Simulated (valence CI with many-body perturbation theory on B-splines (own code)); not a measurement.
Valence orbitals of Pa⁴⁹⁺

Computed by valence CI with perturbative core correlation (CI+MBPT): six valence electrons over a frozen Dirac-Fock core [Kr], radial functions for each j: 7 s, 7 p, 8 d, 6 f, 4 g, 1 h, with the one-electron correlation potential Σ1 (screened to all orders), the two-electron term Σ2, the three-electron term Σ3, Breit, model QED; selected single and double excitations, second order for the rest, scaled by the run's own slope (own B-spline code, finite nucleus).

No measured spectrum was set against this ion. As an estimate, large intervals hold to a few tenths of a per cent, small ones and those within an open d or f shell to about a per cent. Among the levels kept, up to 670 cm⁻¹ of a level comes from second order outside the variational space, and about a tenth of that is noise between levels of different J, which matters for small intervals. The list stops below the first excitations out of the core. Only levels of the ground parity were solved; by the run's estimate the other parity begins above the list, which can be wrong where configurations are misplaced.

These are the spectroscopic orbitals of the CI (the correlating ones are not listed), shaped by the core and the other valence electrons. h is the expectation value of the core's Dirac-Fock operator, without the valence repulsion; Σ1 is computed up to l = 3 at one energy for each symmetry, that of its lowest orbital but kept below the first core excitation, so for empty shells it is not the orbital's own correlation shift; Breit and QED include the response of the core, and the two lowest orbitals of each symmetry also the frequency dependence of Breit exchange, which makes a step in that column.

```
Orbital  h (hartree)  Σ1 (cm⁻¹)  Breit (cm⁻¹)  QED (cm⁻¹)  ⟨r⟩ (bohr)
  5s1/2      -81.949     -12199         12151        9176      0.5299
  6s1/2      -53.708      -4924          6490        4989      0.8085
  7s1/2      -37.949      -2583          3780        2970       1.149
  5p1/2      -79.225     -12551         18520         923      0.5322
  6p1/2      -52.221      -5211         10129         518      0.8157
  7p1/2       -37.05      -2773          5939         313       1.162
  5p3/2      -74.594     -10248          9651        1451      0.5683
  6p3/2      -49.736      -4482          5424         824      0.8583
  7p3/2      -35.559      -2439          3689         503       1.212
  4d3/2      -117.28     -24735         20104       -1549      0.3138
  5d3/2        -70.5     -11906          8874        -552      0.5608
  6d3/2      -47.482      -5489          4800        -286      0.8653
  4d5/2      -115.13     -23326         12523        -499      0.3211
  5d5/2      -69.529     -11614          5651        -105      0.5696
  6d5/2      -46.949      -5324          3090       -46.5      0.8759
  4f5/2      -105.26     -49386          6968       -1510      0.2913
  5f5/2      -65.224     -11571          3142        -559      0.5537
  4f7/2      -104.62     -41597          2235       -1066      0.2944
  5f7/2      -64.924     -11021          1149        -365      0.5570
  5g7/2      -61.678                    -22.7        -263      0.5157
  5g9/2      -61.565                     -539        -182      0.5173
```

Among the shells of the start configuration 4d6, Σ1 is largest in size for 4d3/2, where it is 0.096 % of h.

Lowest root of each symmetry, sizes in configuration state functions:

```json
{"J": "0", "Parity": "even", "Roots": "5", "Reference": "76", "Variational": "26269", "Second order": "471487", "Change by selected CI (cm⁻¹)": "-16977", "Change by second order (cm⁻¹)": "-37"}
{"J": "1", "Parity": "even", "Roots": "4", "Reference": "168", "Variational": "33089", "Second order": "1383219", "Change by selected CI (cm⁻¹)": "-14493", "Change by second order (cm⁻¹)": "-111"}
{"J": "2", "Parity": "even", "Roots": "8", "Reference": "273", "Variational": "33323", "Second order": "2155585", "Change by selected CI (cm⁻¹)": "-14922", "Change by second order (cm⁻¹)": "-463"}
{"J": "3", "Parity": "even", "Roots": "6", "Reference": "300", "Variational": "31612", "Second order": "2637461", "Change by selected CI (cm⁻¹)": "-13718", "Change by second order (cm⁻¹)": "-428"}
{"J": "4", "Parity": "even", "Roots": "7", "Reference": "321", "Variational": "32381", "Second order": "2805782", "Change by selected CI (cm⁻¹)": "-14049", "Change by second order (cm⁻¹)": "-550"}
{"J": "5", "Parity": "even", "Roots": "2", "Reference": "272", "Variational": "29872", "Second order": "2246791", "Change by selected CI (cm⁻¹)": "-14777", "Change by second order (cm⁻¹)": "-392"}
{"J": "6", "Parity": "even", "Roots": "2", "Reference": "232", "Variational": "30618", "Second order": "1967660", "Change by selected CI (cm⁻¹)": "-14774", "Change by second order (cm⁻¹)": "-220"}
```

Time and hardware: the run behind this needed 21 min of wall time on one thread of Intel Xeon at 2.3 GHz. The host was shared with other jobs.
